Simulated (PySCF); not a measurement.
Telling isomers of C2H7BN2 apart by NMR

Computed data (PySCF 2.14.0 with density-fitted response routines): couplings computed with B3LYP/pcJ-1 (spin–dipole term left out of most H,H and C,H couplings), geometry from PBE0-D3(BJ)/def2-SVP, NMR shieldings at PBE0/pcSseg-1/GIAO. Single conformer, relativity neglected, no solvent, averaged over atoms made equivalent by symmetry, fast rotation or ring inversion.

Scale: TMS for 1H (σ = 31.27 ppm) and 13C (σ = 184.41 ppm) (reference shieldings calculated alike). Multiplet labels drop J under 1 Hz and among equivalent protons, and merge close values. Unscaled 3J(H,H) run several per cent high. Couplings to H on boron are left out. Carbons bonded to boron are broad in practice. Shifts are as computed. Against solution values, carbons near 30 ppm lie about +2 ppm off and those near 130 ppm about +5 ppm. Of 1211 compounds with measured shifts, 218 miss one by over three times the rms of a fit or turn the order of signals round; such compounds aren't used in these exercises. OH and NH positions are gas-phase values without hydrogen bonding to other molecules.

(1) Tabulate the signals of `CC#[N+][BH2-]N`, `C[B@@H-]([NH3+])C#N` and their relative energies.

(2) What is the quickest way to tell CC#[N+][BH2-]N from C[B@@H-]([NH3+])C#N?

## Answers

(1) 
```json
{"SMILES": "CC#[N+][BH2-]N", "carbon types": "1×C 1×CH3", "δC": "114.9, 1.6", "δH": "3.13 (br, 2H), 2.05 (s, 3H), 0.33 (br s, 2H)", "E rel. (kcal/mol)": "22.0"}
{"SMILES": "C[B@@H-]([NH3+])C#N", "carbon types": "1×C 1×CH3", "δC": "137.2, 3.9", "δH": "2.58 (br s, 3H), 2.48 (br, 1H), 0.01 (s, 3H)", "E rel. (kcal/mol)": "0.0"}
```

Energies are electronic energies at PBE0/pcSseg-1 on these geometries, without zero-point or thermal terms, each for the one conformer computed, which needn't be the lowest.

(2) Both give the same number of carbon signals, with the same numbers of each carbon type, so the positions decide. The first has a nitrilium-type carbon (C) at 114.9 ppm, the second a nitrile carbon (C) at 137.2 ppm. In the proton spectra the most deshielded non-exchanging signals are 3.13 (br, 2H) and 2.48 (br, 1H).

Wall times with 12 atoms in the input: PBE0/pcSseg-1 NMR shielding (2 runs), 6.6 to 13 s each; B3LYP/pcJ-1 indirect spin-spin coupling (2 runs), 16 to 38 s each. They ran on one thread (processor not recorded). This isn't a like-for-like benchmark.
